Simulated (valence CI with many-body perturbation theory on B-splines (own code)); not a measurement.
Values are calculated unless marked as measured or tabulated.
Sensitivity of CI+MBPT for Lr XL

Method: relativistic CI+MBPT: four valence electrons over a frozen Dirac-Fock core [Kr] 4d10 4f14, radial functions for each j: 6 s, 6 p, 5 d, 3 f, 1 g, with the one-electron correlation potential Σ1, the two-electron term Σ2, the three-electron term Σ3, Breit, model QED; selected CI, second order for the rest, scaled by the run's own slope (own B-spline code, finite nucleus).

The last digits are not significant, and no measured levels were compared; by estimate large intervals hold to a few tenths of a per cent, small ones and those within an open d or f shell to about a per cent. The list stops below the first excitations out of the core.

The reference run has the lowest level (5s^2 5p1/2^2) J=0 and an ionisation energy of 1590.76 eV. Its largest variational space holds 6255 state functions.

Levels are named by their leading jj configuration (3d3/2^4 stands for four electrons in 3d with j = 3/2), which in mixed levels can hold well under half, so a name can repeat and another be missing.

Changed runs:
A. Davidson tolerance 2e-05 → 0.0003
B. QED terms on → off
C. highest l in the core sums 6 → 4
D. start configuration 5s2 5p2 → 5s4 (bad on purpose)

Excitation energies of the reference run in cm⁻¹, and shifts in cm⁻¹:

| Level | Reference | A | B | C |
| --- | --- | --- | --- | --- |
| (5s^2 5p1/2 5p3/2) J=1 | 1197100 | 0 | -266 | +2193 |
| (5s^2 5p1/2 5p3/2) J=2 | 1222470 | 0 | -262 | +2485 |
| (5s 5p1/2^2 5p3/2) J=2 | 1930100 | 0 | +9713 | +1870 |
| (5s 5p1/2^2 5p3/2) J=1 | 2014530 | 0 | +9552 | +1929 |
| Ionisation energy (eV) | 1590.76 | 0 | +0.20 | +1.55 |

No effect on these energies: A.

Run D: It gave no result: a shell was given more electrons than it holds. The program said: "a valence shell holds more than 4l+2 electrons".

Cost: 4 of the runs behind this needed 74 s to 1.7 min of wall time each, on one thread of Arm Neoverse N1. The hosts were shared with other jobs, which can slow a run.
